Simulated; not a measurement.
Reactions of C2H7AlBClO (`[BH2][Al]([Cl])[CH2]OC`).

Calculated with an electronic-structure code (gas phase, PBE0-D4/def2-TZVP geometries, no zero-point term in ΔE). CBS: MP2 limit from def2 TZ/QZ plus the TZ coupled-cluster correction, frozen cores. This one scheme is used for every species, atoms too. Open shells (•) are unrestricted, without spin–orbit coupling. Spin–orbit coupling would lower the free atoms: a little for Al, B, C, Cl, O. One conformer a species, not always the lowest. Close contacts that the SMILES don't draw, and that count in the energies: Cl···Al 2.55 Å in `[CH3][Al]([CH3])[O]BCl`; Cl···Al 2.56 Å in `C[CH]([AlH2])B(O)Cl`.

**Question.** Order these by ΔE at CCSD(T)/CBS, lowest first. (An estimate is asked.)
A. `[BH2][Al]([Cl])[CH2]OC` → `[CH3][Al]([CH3])[O]BCl`
B. `[BH2][Al]([Cl])[CH2]OC` + H₂ → `[BH2][AlH][CH2]OC` + HCl
C. `[BH2][Al]([Cl])[CH2]OC` → Al• + B• + 2 C• + Cl• + 7 H• + O•
D. `[BH2][Al]([Cl])[CH2]OC` + `CC=C(O)O` → `[BH2][AlH][CH2]OC` + `CC(Cl)=C(O)O`
E. `[BH2][Al]([Cl])[CH2]OC` → `C[CH]([AlH2])B(O)Cl`

**Answer.** A (-112.9 kcal/mol), E (-66.6 kcal/mol), B (+37.7 kcal/mol), D (+58.1 kcal/mol), C (+1088.9 kcal/mol).

Largest T1 diagnostic: 0.018, for Al•.

Wall-clock times of runs on species here: PBE0-D4/def2-TZVP vibrational analysis (5 runs), 0.15 s to 2.6 min each. They ran on 2 to 4 threads of AMD EPYC 9R45 or Arm Neoverse V1 (where recorded). Some shared hosts; development build.
